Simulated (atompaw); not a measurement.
**Plane-wave convergence, PAW (atompaw) potential for In**

atompaw 4.2.0.5 input, output lines left out:

```
In 49
GGA-PBESOL scalarrelativistic loggrid 1500 logderivrange -3 5 201
5 5 4 0 0 0
5 1 1
0 0 0
c
c
c
c
v
c
c
c
v
c
v
2
2.45 2.35 2.45 1.50
y
1.85
n
y
3.05
n
y
0.7
n
custom rrkj gramschmidtortho sinc
bessel
1.80
1.80
2.45
2.45
1.10
2.45
```

The pseudo-atom Hamiltonian at the reference potential is diagonalised in spherical Bessel functions j_l(qr) that vanish at 20 bohr, with q² up to the cutoff. All-electron valence levels (Ry): 5s -0.6068, 5p -0.1851, 4d -1.3664.

Question: How do the lowest levels (Ry) of each channel move with the cutoff, and are there ghosts?

Answer:

| cutoff (Ry) | s #1 | p #1 | d #1 | d #2 | f #1 | Σ f·Δε (mRy) |
| --- | --- | --- | --- | --- | --- | --- |
| 8 | -0.5910 | -0.1851 | 0.0463 | 0.1326 | 0.1006 | 14160.1 |
| 15 | -0.6062 | -0.1851 | 0.0463 | 0.1325 | 0.1006 | 14129.4 |
| 30 | -0.6067 | -0.1852 | -0.2491 | 0.0469 | 0.1006 | 11174.4 |
| 45 | -0.6067 | -0.1852 | -1.1350 | 0.0465 | 0.1006 | 2315.7 |
| 60 | -0.6068 | -0.1852 | -1.3283 | 0.0464 | 0.1006 | 382.7 |
| 90 | -0.6068 | -0.1852 | -1.3656 | 0.0464 | 0.1006 | 9.1 |
| 140 | -0.6068 | -0.1852 | -1.3663 | 0.0464 | 0.1006 | 2.2 |
| 200 | -0.6068 | -0.1852 | -1.3665 | 0.0464 | 0.1006 | 0.7 |
| 400 | -0.6068 | -0.1852 | -1.3665 | 0.0464 | 0.1006 | 0.0 |

Result: no extra level below or beside the all-electron valence levels (s, p, d, f tested); 10 mRy is reached at 90 Ry and 1 mRy at 160 Ry.

Time and hardware: the atompaw run behind this took 4.1 s of wall time on one thread (processor not recorded).
